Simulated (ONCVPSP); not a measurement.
## aluminium ONCV: all-electron and pseudo phase curves

* Element: Al (Z = 13)
* Generator: ONCVPSP 4.0.1
* Type: optimised norm-conserving Vanderbilt (ONCV)
* Functional: PBE
* Relativity: scalar-relativistic
* Frozen core: [Ne]
* Valence charge: 3
* Reference configuration: 3s2 3p1
* Partial waves: 3s: rc 2.15 bohr, ncon 3, nbas 8, qcut 3.4 1/bohr, 2 projectors, debl 3.7 Ha; 3p: rc 2.15 bohr, ncon 4, nbas 8, qcut 4.6 1/bohr, 1 projector; d scattering state at 0.08 Ha: rc 2.40 bohr, ncon 4, nbas 9, qcut 4.4 1/bohr, 2 projectors, debl 0.3 Ha
* Local potential: polynomial inside 1.95 bohr (lpopt 5, dvloc0 0 Ha)
* Core correction: Teter function, fcfact 6, rcfact 1.4

The phase is arctan(r·R′/R) of the radial function R(r), unwrapped; energies in Ha, scanned from -2 to 5 Ha. A pole is an energy at which the radial function vanishes at the test radius. The pseudo phase is shifted by a multiple of π to meet the all-electron one at the reference energy, and phase errors are pseudo minus all-electron; the curves can meet again beyond the range given. Levels narrower than the energy grid can be missing from the lists of poles.

Question: For each channel, where are the poles, and over which energies does the pseudopotential scatter like the atom?

Answer:

```tsv
channel	radius (bohr)	reference energy (Ha)	poles, all-electron	poles, pseudo	unbroken range about the reference energy with phases within 0.05 rad	phase error 1 Ha above the reference energy (rad)
s	2.18	-0.28	1.00	0.98, 4.98	below 4.7	-0.004
p	2.18	-0.10	1.43	1.28, 4.88	below 1.5	-0.018
d	2.43	0.08	1.33, 4.53	1.33, 4.79	below 2.4	+0.000
```

Phases in the d channel:

```tsv
E (Ha)	all-electron	pseudo
-1.98	1.318	1.318
-1.62	1.287	1.287
-1.26	1.242	1.242
-0.90	1.171	1.171
-0.54	1.041	1.041
-0.18	0.735	0.735
0.18	-0.163	-0.163
0.54	-1.068	-1.068
0.90	-1.388	-1.388
1.26	-1.545	-1.545
1.62	-1.669	-1.668
1.98	-1.838	-1.835
2.34	-2.342	-2.304
2.70	-3.927	-3.852
3.06	-4.405	-4.378
3.42	-4.548	-4.529
3.78	-4.620	-4.604
4.14	-4.670	-4.651
4.50	-4.709	-4.688
4.86	-4.747	-4.718
```

Time and hardware: the ONCVPSP run behind this took 3.1 s on one thread (processor not recorded).
